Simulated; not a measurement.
Reactions of C3H7NO2 (`COCC(=N)O`).

Gas-phase electronic energies from the program, PBE0-D4/def2-TZVP geometries. CCSD(T)/CBS adds triple-zeta CCSD(T) − MP2 to the extrapolated MP2 energy (def2 sets, frozen cores). This one scheme is used for every species. For Br outer-core shells are correlated without core-valence functions, which leaves a few kJ/mol of doubt a bond. Scalar relativity is left out up to krypton. Each species was taken in one conformer, which may not be the lowest.

```csv
reaction,MP2/CBS(def2) (kJ/mol)
`COCC(=N)O` + `C=N` → `C=NC(=N)O` + dimethyl ether,9
`COCC(=N)O` + H₂ → `CC(=N)O` + CH₃OH,-94
`COCC(=N)O` + CH₃SH → `COCSC` + `N=CO`,10
`COCC(=N)O` + `CCB(O)O` → `CCB(O)OC` + `N=C(O)CO`,23
`COCC(=N)O` + `C[SiH](O)Cl` → `CO[SiH](C)Cl` + `N=C(O)CO`,21
`COCC(=N)O` + HBr → `N=C(O)CBr` + CH₃OH,-20
```

(1) Give the CCSD(T)/CBS values in the same order. (An estimate is asked.)

Largest T1 diagnostic: 0.015, for `C=NC(=N)O`.

## Answers

(1) The calculation gave: 10, -93, 14, 21, 20, -12 kJ/mol.

Wall-clock times of runs on species here: PBE0-D4/def2-TZVP vibrational analysis (14 runs), 0.15 s to 4.5 min each. They ran on 2 to 4 threads of various AMD EPYC, Arm Neoverse and Intel Xeon processors (where recorded). Some shared hosts; development build.
